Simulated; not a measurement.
Results of a calculation; reference values are marked as such.
Problem. Coherent X-ray form factor from a spherical all-electron density. Level of theory: Dirac Kohn-Sham, LB94 model potential, spin-unpolarised, spherical densities, finite nucleus; Fermi nuclear charge, rms radius of each element as measured or else 0.836 A^(1/3) + 0.57 fm (a radial shooting solver on a logarithmic mesh with Libxc functionals).

sin(theta)/lambda (1/angstrom),f0 (electrons)
0.05,82.679
0.1,81.731
0.15,80.206
0.2,78.177
0.25,75.738
0.3,72.993
0.4,66.998
0.5,60.929
0.6,55.285
0.8,46.035
1,39.264
1.25,32.952
1.5,27.925
2,20.398

The species is in the configuration that NIST lists as its ground one. Which atom or ion scatters so?

Solution. The fermium ion Fm17+, [Hg] 5f3. Extrapolating in s^2 from the first two rows gives f0(0) = 83.0, near the electron count 83; among species with that count, the fall with angle is slower the higher Z, and the table is that of Z = 100; from so few rows the species is fixed only to a neighbour or two.

The run behind this took 0.16 s on one thread (processor not recorded).
